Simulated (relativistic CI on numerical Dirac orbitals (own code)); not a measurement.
Sg75+: q coefficients and field-shift factors

These numbers are calculated, not measured: Dirac-Coulomb-Breit CI, KLI orbitals optimised for each configuration, derivatives by finite differences, unscaled Slater integrals, QED left out (own radial code, finite nucleus).

CI space (outside the closed core [Ar] 3d10): 4s2.4p, 4s2.4d, 4s.4p2, 4s2.4f, 4p3, 4s.4p.4d, 4s.4p.4f, 4p.4d2. Levels of other configurations are missing.

With x = (α/α₀)² − 1 an excitation energy changes as ω = ω₀ + qx; K = 2q/ω₀ is the relative enhancement. Terms are leading LS components, so labels can repeat. The field-shift factor is F = δν/δ⟨r²⟩ for the transition from the lowest level.

Lowest level 4s2.4p 2P°_1/2.

```tsv
Level	ω₀ (cm⁻¹)	q (cm⁻¹)	K	F (GHz/fm²)
4s.4p2 4P_1/2	1606689	475700	0.592	-51100
4s2.4p 2P°_3/2	5627313	9.063e+06	3.22	-11900
4s.4p2 4P_3/2	7024671	9.506e+06	2.71	-62300
4s.4p2 2D_5/2	7152796	9.517e+06	2.66	-62300
4s.4p2 2D_3/2	7315414	9.48e+06	2.59	-59700
4s.4p2 2P_1/2	7343208	9.489e+06	2.58	-62400
4s2.4d 2D_3/2	7952419	9.271e+06	2.33	-14200
4p3 2P°_3/2	8888684	9.986e+06	2.25	-110000
4s2.4d 2D_5/2	8982832	1.04e+07	2.31	-11500
4s.4p.4d 4F°_3/2	9205042	9.703e+06	2.11	-63400
4s.4p.4d 4F°_5/2	9328176	9.725e+06	2.09	-62400
4s.4p.4d 4D°_1/2	9514335	9.733e+06	2.05	-62400
4s.4p.4d 2P°_3/2	9554025	9.748e+06	2.04	-64200
```

At this charge energies of transitions that change n are usually good to better than 1 %, and those within a shell (Δn = 0) to a few per cent.
